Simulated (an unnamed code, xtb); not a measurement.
One start relaxed at several levels (xtb for GFN2-xTB, else the unnamed code in def2-TZVP; the unnamed code runs restricted): C3H6F2, drawn as C[C@@H](F)CF.

```xyz
11

F     -1.1405    -0.7586     1.4922
C     -0.2791     1.0842    -0.6333
F      1.4518    -0.5064    -0.9715
C      0.1691    -0.3666    -0.4707
C      0.1503    -0.7982     0.9951
H      0.3918     1.7630    -0.0646
H     -1.3212     1.2113    -0.2705
H     -0.2437     1.3669    -1.7066
H     -0.5105    -1.0252    -1.0535
H      0.7997    -0.1330     1.6035
H      0.5322    -1.8376     1.0800
```
Charge 0, spin multiplicity 1.

Bonds are judged by distance (1.2 times the sum of covalent radii, 1.32 for bridging hydrogen, 1.5 where pieces are held stiffly; atoms across a flat four-ring of two O, N, S or halogen bridges, and doubly bridged s-block atoms, are not joined).

| level | first stationary point | lowering from it (kcal/mol) | final structure | point group | C–C bonds (Å) | C–F bonds (Å) | C–H bonds (Å) | lowest mode (cm⁻¹) | rough cost (core-s, shared machine) |
|---|---|---|---|---|---|---|---|---|---|
| GFN2-xTB | minimum | 0.0 | same bonds | C1 | 1.518 to 1.530 | 1.369 to 1.382 | 1.086 to 1.098 | 84 | - |
| PBE0-D3(BJ) | minimum | 0.0 | same bonds | C1 | 1.503 to 1.515 | 1.380 to 1.390 | 1.091 to 1.096 | 110 | 600 |

GFN2-xTB: Another start of this set ends 7.88 kcal/mol lower at this level (CC(C)(F)F; C2v).
PBE0-D3(BJ): Another start of this set ends 14.8 kcal/mol lower at this level (CC(C)(F)F; C2v).
